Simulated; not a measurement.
Geometry optimisation, DFT PBEsol, scalar-relativistic, plane waves, PAW.

The input (input.yaml):

```yaml
crystal:
  lattice:
    - [5.727565, 0.0, 0.0]
    - [4.295674, 7.440325, 0.0]
    - [0.0, 0.0, 18.014806]
  atoms:
    - { symbol: Al, position: [0.0, 0.0, 0.0555099] }
    - { symbol: Al, position: [0.5, 0.0, 0.0555099] }
    - { symbol: Al, position: [0.0, 0.3333333, 0.0555099] }
    - { symbol: Al, position: [0.5, 0.3333333, 0.0555099] }
    - { symbol: Al, position: [0.0, 0.6666667, 0.0555099] }
    - { symbol: Al, position: [0.5, 0.6666667, 0.0555099] }
    - { symbol: Al, position: [0.1666667, 0.1111111, 0.1853069] }
    - { symbol: Al, position: [0.6666667, 0.1111111, 0.1853069] }
    - { symbol: Al, position: [0.1666667, 0.4444444, 0.1853069] }
    - { symbol: Al, position: [0.6666667, 0.4444444, 0.1853069] }
    - { symbol: Al, position: [0.1666667, 0.7777778, 0.1853069] }
    - { symbol: Al, position: [0.6666667, 0.7777778, 0.1853069] }
    - { symbol: Al, position: [-0.1666667, 0.2222222, 0.315104] }
    - { symbol: Al, position: [0.3333333, 0.2222222, 0.315104] }
    - { symbol: Al, position: [-0.1666667, 0.5555556, 0.315104] }
    - { symbol: Al, position: [0.3333333, 0.5555556, 0.315104] }
    - { symbol: Al, position: [-0.1666667, 0.8888889, 0.315104] }
    - { symbol: Al, position: [0.3333333, 0.8888889, 0.315104] }
    - { symbol: Al, position: [0.0, 0.0, 0.444901] }
    - { symbol: Al, position: [0.5, 0.0, 0.444901] }
    - { symbol: Al, position: [0.0, 0.3333333, 0.444901] }
    - { symbol: Al, position: [0.5, 0.3333333, 0.444901] }
    - { symbol: Al, position: [0.0, 0.6666667, 0.444901] }
    - { symbol: Al, position: [0.5, 0.6666667, 0.444901] }
    - { symbol: O, position: [0.2558009, 0.16155, 0.517619] }
    - { symbol: H, position: [0.1984419, 0.1695955, 0.5692432] }
basis:
  ecutwfc: 420.0
kpoints:
  mp_grid: { grid: [3, 2, 1] }
hamiltonian:
  xc: pbesol
  pseudopotentials: { kind: paw, paw: { folder: soft_1 } }
scf:
  occupations: { method: gaussian, width: 0.05 }
  lower_state_search: "off"
relax:
  f_tol: 0.03
  max_steps: 60
  adjacent_minimum: "off"
  constraints: [{ sites: [0, 1, 2, 3, 4, 5] }]
```

Command:

```bash
$ dft run input.yaml --threads 2 --pin off --max-ram 5120MiB --backend cpu --events-out ev --progress --plain --runs-dir out
```

Q: Where does it end, and by what steps?

A: It converged. Limits of this set-up: coarse k mesh, thin slab, slab without dipole correction, odd electron count without spin, PAW files made for another functional. After 7 steps the energy has fallen by 0.268 eV; H26 moved furthest, 0.59 Å.

```
step  energy less start (eV)  largest force component (eV/Å)  accepted
   0                  0.0000                           0.695       yes
   1                 -0.1858                           0.413       yes
   2                 -0.2172                           0.331       yes
   3                 -0.2324                           0.865       yes
   4                 -0.2551                           0.248       yes
   5                 -0.2654                           0.058       yes
   6                 -0.2661                           0.067       yes
   7                 -0.2682                           0.016       yes
```

```xyz
26
Lattice="5.7276 0.0000 0.0000 4.2957 7.4403 0.0000 0.0000 0.0000 18.0148" Properties=species:S:1:pos:R:3
Al 0.000 0.000 1.000
Al 2.864 0.000 1.000
Al 1.432 2.480 1.000
Al 4.296 2.480 1.000
Al 2.864 4.960 1.000
Al 5.728 4.960 1.000
Al 1.437 0.839 3.338
Al 4.277 0.831 3.333
Al 2.852 3.305 3.333
Al 5.737 3.292 3.330
Al 4.295 5.795 3.341
Al 7.152 5.767 3.301
Al 0.042 1.684 5.667
Al 2.873 1.655 5.785
Al 1.449 4.147 5.720
Al 4.325 4.153 5.680
Al 2.806 6.628 5.647
Al 5.746 6.658 5.714
Al -0.188 -0.053 7.886
Al 2.833 0.013 8.169
Al 1.511 2.553 8.166
Al 4.467 2.534 7.967
Al 2.849 4.952 8.046
Al 5.734 5.018 8.057
O 2.096 1.247 9.454
H 1.424 0.907 10.082
```

Whether the end is a true minimum wasn't checked by a vibrational analysis.

Time of the run: 53 s on 2 threads of Arm Neoverse V2 (shared host), peak memory 0.91 GiB.
